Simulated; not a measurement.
Two structures of CH6GaNO, singlet, reached by relaxing down either side of one saddle point (PBE0-D4/def2-TZVP). Energies are electronic, without zero-point energy. Basis: def2-TZVPP and def2-QZVPP; cores frozen in the correlated methods. Filled d shells of the heavier atoms are correlated. The def2 sets are not built for correlating such inner shells, so the correlated values are less sure here. Extrapolation: Hartree–Fock as exp(−7.88 √X), correlation as X^−2.97. First:

| atom | x (Å) | y (Å) | z (Å) |
| --- | --- | --- | --- |
| Ga1 | 0.2948 | 0.3466 | 1.2890 |
| N2 | 1.6257 | -0.5794 | 0.4811 |
| O3 | -1.1561 | 0.6500 | 0.2910 |
| C4 | -1.2570 | 0.1997 | -1.0322 |
| H5 | -0.4787 | 0.6238 | -1.6818 |
| H6 | 0.3205 | 0.8795 | 2.7390 |
| H7 | 1.5808 | -0.9148 | -0.4656 |
| H8 | 2.4948 | -0.8173 | 0.9259 |
| H9 | -2.2266 | 0.5068 | -1.4367 |
| H10 | -1.1982 | -0.8949 | -1.1097 |

Second:

Ga1  (-0.110, 0.808, 0.665)
N2  (1.440, -0.433, -0.057)
O3  (-1.284, -0.690, 0.481)
C4  (-1.519, 0.276, -0.529)
H5  (1.855, -0.186, -0.947)
H6  (0.400, 1.404, 1.997)
H7  (0.834, -1.245, -0.176)
H8  (2.178, -0.662, 0.597)
H9  (-2.490, 0.776, -0.477)
H10  (-1.304, -0.049, -1.554)
(Å)

Task: Which bonds change from the first to the second?

Result: CH₆GaNO ([CH3][O][GaH][NH2]) → CH₃GaO ([CH2]1[O][GaH]1) + NH₃ (still joined by a long Ga–N bond); bonds formed: Ga1–C4, N2–H5; bonds broken: C4–H5; bonds weakened to dative contacts: Ga1–N2.

Task: Give the saddle point's structure and its height above each. (An estimate is asked for; the value comes from the calculation.)

Result: By the calculation: 2.862 eV above the first and 1.359 eV above the second (CCSD(T) at an estimated basis limit (MP2 extrapolated from triple and quadruple zeta, plus CCSD(T) − MP2 in triple zeta)).
```
atom    x (Å)    y (Å)    z (Å)
 Ga1  -0.0865   0.3150   1.1262
  N2   1.3445  -0.5114   0.0272
  O3  -1.5486  -0.5112   0.4676
  C4  -1.1213   0.2365  -0.7070
  H5   0.3971  -0.0420  -0.6895
  H6   0.1843   1.2980   2.2802
  H7   1.5191  -1.5069   0.0841
  H8   2.2143  -0.0134  -0.1046
  H9  -1.7320   1.1284  -0.8788
 H10  -1.1708  -0.3929  -1.6053
```

No T1 diagnostic of these runs exceeds 0.017.

Labels in which every atom is bracketed show which atoms are joined, not bond orders.

For scale, one of the runs: CCSD(T)/def2-TZVPP, 225 basis functions, launched by `dft run in.yaml --threads 4 --pin off --events-out ev --progress --plain --max-ram 9574MiB`. Hardware: 4 CPU threads of an Arm Neoverse V1, shared host. Wall time 2.4 min; peak host memory 3.8 GiB.
